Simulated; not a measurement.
Values are calculated unless marked as measured or tabulated.
Task: Coulomb parameter of the 5f shell of the mendelevium ion Md+ in the model configuration [Rn] 5f12.5 7s1.5, as a second difference U = [E(n + 0.25) + E(n - 0.25) - 2 E(n)] / (0.25)^2 with all orbitals relaxed. "Bare": the charge of the atom changes with n. "Screened": the 7s shell takes up the change at fixed total charge, which measures U(5f,5f) + U(7s,7s) - 2 U(5f,7s). Level of theory: scalar-relativistic Kohn-Sham, PBE, spin-unpolarised, spherical densities, point nucleus (a radial shooting solver on a logarithmic mesh with Libxc functionals). Estimate both.

Result: U(bare) = 13.799 eV, U(screened by 7s) = 4.606 eV, against the Slater integral F0(5f,5f) = 23.477 eV with frozen orbitals.

Cost: 5 timed runs behind this needed 0.27 to 0.28 s of wall time each (median 0.28 s), on one thread (processor not recorded).
